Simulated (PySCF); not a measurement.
# Field gradients at the hydrogen positions

Species: (EtZn-mu-OH)2, C4H12O2Zn2 (singlet state).
Cartesian coordinates in Å at the PBE0-D3(BJ)/def2-SVP level; atoms count from 1:
```
atom  x, y, z in Å
Zn1    1.2493    0.3510   -0.8776
C2     3.0587    0.8391   -1.4691
C3     4.0973    0.9165   -0.3515
O4    -0.4393    1.1657   -0.3699
Zn5   -1.5189   -0.4245   -0.0680
C6    -3.3609   -0.9198    0.4047
C7    -3.7005   -0.7930    1.8884
O8     0.1954   -1.2379   -0.4857
H9     3.0052    1.8044   -2.0023
H10    3.3794    0.1027   -2.2271
H11    3.8311    1.6666    0.4115
H12    5.1005    1.1887   -0.7262
H13    4.2083   -0.0447    0.1773
H14   -0.7016    2.0869   -0.3822
H15   -3.5412   -1.9548    0.0649
H16   -4.0476   -0.2930   -0.1916
H17   -3.5611    0.2357    2.2601
H18   -4.7476   -1.0698    2.1069
H19   -3.0666   -1.4417    2.5158
H20    0.4224   -2.1638   -0.5793
```

Level: PBE0/pcSseg-1 (pcSseg-2 on Zn) (PySCF, non-relativistic); Q(2H) = 0.00286 b; rigid geometry, the same for H and D, with no vibrational averaging.

Q: Tabulate Vzz, the asymmetry η and χzz = 234.96 MHz × Q × Vzz for every hydrogen position.

A: 
```csv
atom,bonded to,bond length (Å),Vzz (au),η,χzz (kHz)
H9,C2,1.104,0.2949,0.07,198
H10,C2,1.105,0.2941,0.07,198
H11,C3,1.103,0.2908,0.02,195
H12,C3,1.105,0.2871,0.02,193
H13,C3,1.103,0.2907,0.02,195
H14,O4,0.958,0.5032,0.05,338
H15,C6,1.104,0.2946,0.07,198
H16,C6,1.105,0.2940,0.07,198
H17,C7,1.103,0.2908,0.02,195
H18,C7,1.105,0.2870,0.02,193
H19,C7,1.103,0.2905,0.02,195
H20,O8,0.958,0.5033,0.05,338
```

Q: Average by the element that carries the hydrogen.

A: on C: 196 kHz over 10 positions, mean bond length 1.104 Å; on O: 338 kHz over 2 positions, mean bond length 0.958 Å.

Q: Give the 2H NMR doublet splittings at H19 for a magnetic field along the z, y and x axes of the gradient: 3χ/2, 3χ(1 + η)/4, 3χ(1 − η)/4.

A: With |χ| = 195.2 kHz and η = 0.020: 293, 149 and 143 kHz, to first order and without motion.

Isolated species at its PBE0-D3(BJ)/def2-SVP geometry, gas phase. With a basis this small, the couplings can be 20 % off.

The run behind these numbers computed NMR shieldings as well. On AMD EPYC 7R43, 2 threads, on a shared host, this took 60 s wall, 2.4 min CPU (with the writing of density and orbital grids) and 2.3 GiB of memory at its peak.
